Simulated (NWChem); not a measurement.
```csv
,SMILES,formula,geometry optimised at
A,C[Si@H](O)CO,C2H8O2Si,B3LYP/6-31G* (spherical d)
B,OC[C@@H](O)[SiH3],C2H8O2Si,B3LYP/6-31G* (spherical d)
C,[SiH3]OCCO,C2H8O2Si,B3LYP/6-31G* (spherical d)
D,OCC[SiH2]O,C2H8O2Si,B3LYP/6-31G* (spherical d)
```

Problem. Rank by dipole moment, lowest first, as NWChem gives it at B3LYP/def2-SVP. Flexible species stand in one conformer each, which need not be the lowest.

Solution. D (0.91 D), C (1.55 D), B (2.14 D), A (2.63 D)
